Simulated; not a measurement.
Results of a calculation; reference values are marked as such.
Question: The mean radii <r> (bohr) of the occupied orbitals of an atom or ion are listed with their occupations. Level of theory: scalar-relativistic Kohn-Sham, PBE, spin-unpolarised, spherical densities, point nucleus (a radial shooting solver on a logarithmic mesh with Libxc functionals).

| orbital | occ. | <r> |
|---|---|---|
| 1s | 2 | 0.01363 |
| 2s | 2 | 0.05727 |
| 2p | 6 | 0.05340 |
| 3s | 2 | 0.1478 |
| 3p | 6 | 0.1521 |
| 3d | 10 | 0.1383 |
| 4s | 2 | 0.3201 |
| 4p | 6 | 0.3449 |
| 4d | 10 | 0.3580 |
| 4f | 14 | 0.3545 |
| 5s | 2 | 0.6665 |
| 5p | 6 | 0.7503 |
| 5d | 10 | 0.8796 |
| 6s | 2 | 1.442 |
| 6p | 6 | 1.728 |
| 5f | 2 | 1.325 |

Name the element and its charge.

Answer: Z = 92, uranium, charge +4: U4+ in [Rn] 5f2. The 1s radius gives Z: for a bare nucleus <r> = (2 gamma + 1)/(2Z) with gamma = sqrt(1 - (Z/c)^2), 0.01349 bohr for Z = 92, and screening makes it slightly larger (0.01363 here). The occupations add up to 88, and the charge is Z minus that.

Cost: the calculation behind this needed 0.2 s of wall time on one thread (processor not recorded).
